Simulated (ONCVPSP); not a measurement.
## Transferability test, ONCV potential for Np

ONCVPSP 4.0.1 input, shortened (lines: element, Z, core and valence counts, functional; n l f; lmax; l rc ep ncon nbas qcut; lloc lpopt rc5 dvloc0; l nproj debl; icmod fcfact rcfact), PBEsol, scalar-relativistic:

```
  Np 93.00   13    5  -116133      upf
    1    0    2.00
    2    0    2.00
    2    1    6.00
    3    0    2.00
    3    1    6.00
    3    2   10.00
    4    0    2.00
    4    1    6.00
    4    2   10.00
    4    3   14.00
    5    0    2.00
    5    1    6.00
    5    2   10.00
    5    3    4.00
    6    0    2.00
    6    1    6.00
    6    2    1.00
    7    0    2.00
    3
    0    2.50    0.00    5    8    5.00
    1    1.70    0.00    4    7    5.60
    2    2.55    0.00    4    7    3.70
    3    1.45    0.00    4    9   11.00
    4    5    1.30    0.00
    0    3    0.90
    1    1    3.20
    2    2    0.50
    3    1    3.50
    3    1.75    1.40
```

Energies are relative to the spin-unpolarised reference configuration 5f4 6s2 6p6 6d1 7s2; without spin polarisation the order of configurations can differ from experiment. Not all tests gave a result: 1 of 4 tests not solved or not reliable.

```json
{"valence configuration": "5f4 6s2 6p6 6d1 7s1", "charge": "+1", "ΔE all-electron (eV)": "6.856", "error AE − PS (meV)": "-4.3"}
{"valence configuration": "5f4 6s2 6p6 6d1 7s0", "charge": "+2", "ΔE all-electron (eV)": "19.093", "error AE − PS (meV)": "-12"}
{"valence configuration": "5f4 6s2 6p6 6d1.5 7s1.5", "charge": "0", "ΔE all-electron (eV)": "1.043", "error AE − PS (meV)": "-2.4"}
```

Levels in the configuration 5f4 6s2 6p6 6d1 7s0:

| level | all-electron (eV) | pseudo (eV) |
| --- | --- | --- |
| 5f | -17.528 | -17.554 |
| 6s | -63.344 | -63.362 |
| 6p | -37.286 | -37.283 |
| 6d | -14.291 | -14.285 |

Note: ghosts flagged at negative energy: s at -49.2 eV, p at -47.4 eV; GHOST(+) flagged for d at 79.9 eV. A true bound ghost makes a file unfit for plane-wave use.

Cost: the ONCVPSP run behind this took 7.1 s of wall time on one thread (processor not recorded).
